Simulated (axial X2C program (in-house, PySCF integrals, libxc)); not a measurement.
## HDsH: the levels of the configuration d8 s0

Calculated with an in-house all-electron X2C program for linear molecules (integrals from PySCF): two-component X2C with atomic mean-field Coulomb and Gaunt terms, basis H dyall-v3z, Ds dyall-v3z (cores contracted in-house). Orbitals come from Hartree–Fock averaged over the configuration Ds d8 s0; CI then distributes these electrons over the d, s shells of Ds.

H–Ds–H held linear, both bonds 1.680 Å (near the minimum of the configuration average).

Lowest levels of this model:

| Ω | energy (cm⁻¹) | g∥ | configuration |
| --- | --- | --- | --- |
| 4 | 0 | 9.82 | 100% d8 |
| 0 | 1737 | 0.00 | 100% d8 |
| 1 | 3065 | 2.58 | 100% d8 |
| 3 | 5946 | 7.07 | 100% d8 |
| 2 | 6371 | 5.10 | 100% d8 |
| 0 | 7126 | 0.00 | 100% d8 |
| 1 | 7665 | 2.36 | 100% d8 |
| 2 | 14929 | 4.09 | 100% d8 |
| 3 | 16596 | 6.86 | 100% d8 |
| 1 | 19125 | 2.73 | 100% d8 |
| 0 | 19241 | 0.00 | 100% d8 |
| 2 | 21317 | 4.66 | 100% d8 |
| 2 | 23578 | 4.32 | 100% d8 |
| 1 | 24116 | 2.72 | 100% d8 |
| 0 | 24162 | 0.00 | 100% d8 |
| 0 | 24244 | 0.00 | 100% d8 |
| 4 | 25771 | 8.19 | 100% d8 |

g∥ is the magnitude of 2⟨Lz + ge Sz⟩ for the +Ω component.

**Question.** From Ω and g∥ of the lowest level, whose 2⟨Lz + ge Sz⟩ is positive, find ⟨Sz⟩ and ⟨Lz⟩ (ge = 2.0023).

**Answer.** Ω = ⟨Lz⟩ + ⟨Sz⟩ = 4 and ⟨Lz⟩ + ge⟨Sz⟩ = 4.910, so ⟨Sz⟩ = 0.91 and ⟨Lz⟩ = 3.09.

Occupations of the active spinors in the lowest level by ω, shell by shell in order of energy: -5/2: 0.00; -3/2: 0.96 0.04; -1/2: 1.00 1.00 0.00; 1/2: 1.00 1.00 0.00; 3/2: 1.00 1.00; 5/2: 1.00. The leading determinant has weight 0.96 among 24.

This point took 2.7 s on 1 thread of Arm Neoverse N1, on a shared host.

There is no dynamic correlation: spin–orbit spacings and, for f shells, spacings inside one term are the most reliable numbers, splittings between terms come out too wide, and energies between configurations are not reliable, so the lowest level need not be the ground state of the molecule. For d shells the ligand-field splittings (σ, π, δ) and their order can be off by a thousand cm⁻¹ or more. At most 4 roots were kept for each Ω > 0 (twice that for Ω = 0) within 3.2 eV of the lowest, so higher up levels can be missing between those listed; levels with Ω > 0 are doubly degenerate and listed once, Ω = 0 levels singly. Some active spinors are only partly of the character that their shell is named for, so the shell names and counts are nominal. States that fill the shells left empty in the average are placed too high. The molecule was held linear; bending was not examined.
